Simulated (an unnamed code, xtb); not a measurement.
**C3H5BO3S: which of two structures lies lower**

We compare I, a singlet given by its coordinates, with II, `B[C@@H]1OC(=O)O[C@H]1S`, a singlet. Both are isolated molecules in the gas phase, relaxed with B3LYP-D3(BJ)/def2-SVP; the shapes shown needn't be the lowest conformers.

I (Å):

```tsv
atom	x (Å)	y (Å)	z (Å)
C	-0.6683	-0.8682	0.5374
C	1.0394	0.3093	-0.4642
C	-0.6960	0.5986	0.9500
B	-0.6887	-1.5873	1.9732
O	0.5990	-0.9195	-0.1688
O	1.9834	0.5981	-1.1207
O	0.2153	1.2552	0.1444
S	-0.1486	0.4741	2.7776
H	-1.7865	-1.7174	2.4613
H	0.2020	-2.3235	2.3083
H	-1.4601	-1.1430	-0.1784
H	-1.6681	1.1057	0.9653
H	1.1734	0.4084	2.4933
```

Close contacts (Å): C1–C3 1.52, C1–B4 1.61, C1–O5 1.45, C2–O5 1.34, C2–O6 1.19, C2–O7 1.39, C3–O7 1.38, C3–S8 1.91, B4–S8 2.28, C1–H11 1.10, C3–H12 1.10, B4–H9 1.21, B4–H10 1.20, S8–H13 1.35.

II (Å):

```xyz
13

C     1.0642   -0.3612    0.7020
C     1.8571   -1.6210   -1.0388
C     0.3480    0.0532   -0.6076
B     1.5294    0.7925    1.6466
O     2.1008   -1.2332    0.2345
O     2.4734   -2.4373   -1.6412
O     0.8013   -0.9187   -1.5414
S    -1.4493    0.0486   -0.3652
H     2.6464    0.8226    2.0868
H     0.7150    1.6259    1.9476
H     0.3578   -0.9708    1.3118
H     0.6581    1.0442   -0.9738
H    -1.7555    0.7176   -1.5002
```

Question: Estimate which is lower in electronic energy at CCSD(T)/def2-SVP + ΔMP2/def2-TZVPP, and by roughly how much.

Answer: The CCSD(T)/def2-SVP + ΔMP2/def2-TZVPP calculation puts structure I lower, by 5.7 kcal/mol.

The same difference at several levels:

```
                             level               geometry  E(II) − E(I) (kcal/mol)  departure from the last row (kcal/mol)  job, with rough time for the two
                          GFN2-xTB               GFN2-xTB                      +9.7                                    +4.0                      optimisation
                         HF/STO-3G               GFN2-xTB                     +13.7                                    +8.0                 single point, 2 s
                r2SCAN-D4/def2-SVP               GFN2-xTB                      +8.3                                    +2.6                single point, 13 s
             B3LYP-D3(BJ)/def2-SVP  B3LYP-D3(BJ)/def2-SVP                      +6.0                                    +0.3               optimisation, 7 min
                       HF/def2-SVP  B3LYP-D3(BJ)/def2-SVP                      −4.5                                   −10.2           part of the CCSD(T) run
                      MP2/def2-SVP  B3LYP-D3(BJ)/def2-SVP                      +5.6                                    −0.1           part of the CCSD(T) run
                  CCSD(T)/def2-SVP  B3LYP-D3(BJ)/def2-SVP                      +5.5                                    −0.2                      single point
CCSD(T)/def2-SVP + ΔMP2/def2-TZVPP  B3LYP-D3(BJ)/def2-SVP                      +5.7                                                     single point, 5.1 min
```

HF/def2-SVP puts the two in the other order. The largest departure from CCSD(T)/def2-SVP + ΔMP2/def2-TZVPP is that of HF/def2-SVP, 10.2 kcal/mol. The last row adds to CCSD(T) the change of the MP2 difference between the two basis sets, here +0.2 kcal/mol.

With thermal terms from frequencies at re-optimised GFN2-xTB minima (ideal gas, soft modes damped towards free rotors, one conformer each, 298.15 K, 1 atm): on the last row, ΔE + ΔZPE = +3.9, ΔH = +4.8, ΔG = +2.7 kcal/mol.

The correlated steps freeze 12 core orbitals. Mirror images aren't counted in ΔG. Run with the unnamed code, xtb 6.7.1; the last row on 2 threads of AMD EPYC (Zen 3) on a shared host.
